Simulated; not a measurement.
Task: Species: the einsteinium ion Es2+. Configuration: [Rn] 5f10 7s1 (not the ground configuration). All-electron calculation, Dirac Kohn-Sham, PBE, spin-unpolarised, spherical densities, point nucleus; open shells fill j = l - 1/2 first. Program: a radial shooting solver on a logarithmic mesh with Libxc functionals.

Spin-orbit splittings of the eigenvalues, e(l+1/2) - e(l-1/2), with zeta = 2 splitting/(2l+1) and mean radii in bohr:

shell  occ.  splitting (eV)  zeta (eV)  <r> j=l-1/2  <r> j=l+1/2
2p        6            5558       3705      0.04023      0.05148
3p        6            1305      870.2       0.1228       0.1430
3d       10           252.3      100.9       0.1227       0.1285
4p        6           352.7      235.2       0.2808       0.3193
4d       10           62.85      25.14       0.3133       0.3243
4f       14           17.34      4.955       0.3076       0.3129
5p        6           90.52      60.34       0.5962       0.6772
5d       10           13.42      5.369       0.7417       0.7694
5f       10           1.889     0.5398        1.087        1.121
6p        6               ?          ?        1.404        1.658

Estimate the 6p splitting.

Result: 14.60 eV (zeta = 9.736 eV).

Time and hardware: the run behind this needed 0.17 s (wall time) on one thread (processor not recorded).
